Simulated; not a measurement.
Isomer energy: PBE against PBE0 for 8 period-3 main-group species (kcal/mol; each level at its own relaxed geometries; where no basis is named, def2-TZVP; DFT functionals carry a dispersion term only where D3 is named).

| species | quantity | PBE | PBE0 | PBE − PBE0 |
|---|---|---|---|---|
| Cl3H3Si3, singlet | Cl[SiH2][SiH]=[Si](Cl)Cl (C1) above Cl[Si@@H]1[SiH2][Si]1(Cl)Cl (C1) | 6.4 | 8.7 | -2.4 |
| Cl3H5Si3, singlet | [SiH3][Si@H](Cl)[SiH](Cl)Cl (C1) above [SiH3][SiH2][Si](Cl)(Cl)Cl (Cs) | 3.4 | 3.2 | +0.2 |
| H8O3Si3 (SMILES O[SiH2]O[Si@H](O)[SiH3]), singlet | bonds 4 H–O, 4 H–Si, 3 O–Si, 2 Si–Si (C1) above O[SiH2]O[Si@H](O)[SiH3] (C1) | 73.6 | 80.8 | -7.2 |
| C4H8Si, singlet | CC1=C(C)[SiH2]1 (C2v) above CC1=C[SiH2]C1 (Cs) | 14.9 | 16.3 | -1.4 |
| CH4F2Si, singlet | FC[SiH2]F (C1) above C[SiH](F)F (Cs) | 63.1 | 65.0 | -2.0 |
| C2H8AlN, singlet | CC[NH][AlH2] (C1) above C[CH2][AlH][NH2] (Cs) | 13.5 | 13.6 | -0.1 |
| ClH5OSi2, singlet | O[SiH2][SiH2]Cl (C1) above [SiH3]O[SiH2]Cl (C1) | 25.8 | 27.9 | -2.1 |
| F2H2O2Si2, singlet | O=[Si](F)[Si@H](O)F (C1) above O[Si@@]1(F)O[Si@@H]1F (C1) | 19.8 | 23.5 | -3.7 |

Over these rows PBE lies above PBE0 in 1 and below it in 7. Mean signed difference -2.33 kcal/mol (median -2.04), mean absolute 2.38 kcal/mol. Range: -7.2 (H8O3Si3 (SMILES O[SiH2]O[Si@H](O)[SiH3]), singlet) to +0.2 (Cl3H5Si3, singlet); nearest: C2H8AlN, singlet.

Energies are electronic, between relaxed structures, without zero-point terms. PBE0 is itself an approximate functional, so these are differences between two approximations. How the rows were picked: each rests on the lowest structure that PBE0 found for a species, and only if it has the bonds drawn (isomer and cluster sets apart). 235 such values of this class stand on points that pass the checks (modes over 15 cm⁻¹, clear bonding, no singlet with degenerate open orbitals and, where defined, T1 under 0.022 for singlets or 0.03 for open shells and <S²> within 0.1 of the pure value); species with a large T1 in CCSD(T) are not taken. For 174 of them PBE reaches like points (same bonds, angles within 12°, torsions within 30°, angle sums at three-coordinate atoms within 8°) that pass too; the other 61 are left out, so the spread may be understated. These 8, one a species, are a random draw from those not tabulated elsewhere. Differences are taken before rounding.
